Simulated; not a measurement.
Es2+, 97 electrons, occupied as [Hg] 5f11 6p5 7p1 (not the ground configuration). Calculated with a radial shooting solver on a logarithmic mesh with Libxc functionals: scalar-relativistic Kohn-Sham, BLYP, spin-polarised, spherical densities, point nucleus; open shells are filled with parallel spins first (spin-orbit coupling, left out, can overturn this in heavy ions).

Unscreened Slater integrals over Kohn-Sham orbitals (eV). They are taken over the spin-up orbitals.

integral,value
"F0(7p,7p)",6.0899
"F2(7p,7p)",3.3934
"F0(7p,5f)",7.8157
"F2(7p,5f)",1.3983
"G2(7p,5f)",0.37781
"G4(7p,5f)",0.33912
"F0(7p,6p)",7.5780
"F2(7p,6p)",1.9694
"G0(7p,6p)",0.35923
"G2(7p,6p)",0.50318
"F0(7p,6s)",7.7437
"G1(7p,6s)",0.66508
"F0(5f,5f)",22.286
"F2(5f,5f)",10.991
"F4(5f,5f)",7.1528
"F6(5f,5f)",5.2437
"F0(5f,6p)",17.498
"F2(5f,6p)",7.6457
"G2(5f,6p)",4.9620
"G4(5f,6p)",3.6642
"F0(5f,6s)",20.374
"G3(5f,6s)",6.3355
"F0(6p,6p)",15.436
"F2(6p,6p)",8.4486
"F0(6p,6s)",16.965
"G1(6p,6s)",10.346
"F0(6s,6s)",19.314

Derived for the open shells (J is the average intra-shell exchange parameter used in DFT+U). 5f: F4/F2 = 0.651, F6/F2 = 0.477, J = (286 F2 + 195 F4 + 250 F6)/6435 = 0.9089 eV. 6p: J = F2/5 = 1.690 eV. 7p: J = F2/5 = 0.6787 eV.

Cost: the calculation behind this took 0.41 s (wall time) on one thread (processor not recorded).
